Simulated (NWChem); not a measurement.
```tsv
	SMILES	formula	geometry optimised at
A	N[SiH2]N=C=O	CH4N2OSi	B3LYP/6-31G* (spherical d)
B	C#C[SiH2]N=C=O	C3H3NOSi	B3LYP/6-31G* (spherical d)
C	Fc1cnc(F)s1	C3HF2NS	PBE0/def2-SVP
D	N#C/C=C/C=C	C5H5N	B3LYP/6-31G* (spherical d)
```

Rank by solvation free energy in water, lowest first, as NWChem gives it at M05-2X/def2-SVP with SMD on gas-phase geometries. Flexible species stand in one conformer each, which need not be the lowest.

D (-2.8 kcal/mol), C (-1.3 kcal/mol), A (0.6 kcal/mol), B (3.1 kcal/mol)
